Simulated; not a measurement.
Results of a calculation; reference values are marked as such.
La V, configuration [Kr] 4d10 5s1 5p5 6s1 (not the ground configuration).

Level of theory: Dirac Kohn-Sham, LDA (Slater exchange, Perdew-Zunger correlation), spin-unpolarised, spherical densities, point nucleus; open shells fill j = l - 1/2 first (a radial shooting solver on a logarithmic mesh with Libxc functionals).

Energy parts (Ry):
part                       energy
total                 -16972.3462
kinetic                18160.5080
electron-nucleus      -41134.6941
Hartree                 6393.5777
exchange-correlation    -391.7378

Orbitals (lengths in bohr, moments of r in powers of bohr; r(max) is where P^2 peaks; r(90%) holds 90 % of the orbital's charge):
| orbital | occ. | eigenvalue (Ry) | r(90%) | <r^4> | r(max) |
|---|---|---|---|---|---|
| 1s1/2 | 2 | -2846.276 | 0.0452 | 1.923e-06 | 0.01609 |
| 2s1/2 | 2 | -455.8282 | 0.166 | 0.0003185 | 0.09117 |
| 2p1/2 | 2 | -430.2747 | 0.148 | 0.0002008 | 0.06951 |
| 2p3/2 | 4 | -399.9479 | 0.156 | 0.0002483 | 0.07468 |
| 3s1/2 | 2 | -100.0910 | 0.419 | 0.01314 | 0.2609 |
| 3p1/2 | 2 | -89.29735 | 0.413 | 0.01227 | 0.2474 |
| 3p3/2 | 4 | -83.38859 | 0.430 | 0.01442 | 0.2587 |
| 3d3/2 | 4 | -64.41452 | 0.404 | 0.01115 | 0.2081 |
| 3d5/2 | 6 | -63.14884 | 0.409 | 0.01173 | 0.2113 |
| 4s1/2 | 2 | -22.80604 | 0.940 | 0.3388 | 0.6083 |
| 4p1/2 | 2 | -18.83063 | 0.981 | 0.3986 | 0.6185 |
| 4p3/2 | 4 | -17.55957 | 1.02 | 0.4659 | 0.6429 |
| 4d3/2 | 4 | -11.02450 | 1.14 | 0.7191 | 0.6663 |
| 4d5/2 | 6 | -10.80279 | 1.15 | 0.7550 | 0.6743 |
| 5s1/2 | 1 | -5.86107 | 2.12 | 8.803 | 1.378 |
| 5p1/2 | 2 | -4.69018 | 2.34 | 12.89 | 1.488 |
| 5p3/2 | 3 | -4.46433 | 2.42 | 14.89 | 1.546 |
| 6s1/2 | 1 | -2.28869 | 4.31 | 151.9 | 2.963 |

The highest occupied level is 6s1/2 at -31.139 eV. The density falls to 0.001 e/bohr^3 at r = 4.13 bohr. Summed over all electrons, <r^2> = 41.26 bohr^2, which gives a Langevin (diamagnetic) susceptibility term of -32.7 x 10^-6 cm^3/mol.

Time and hardware: the run behind this took 0.15 s of wall time on one thread (processor not recorded).
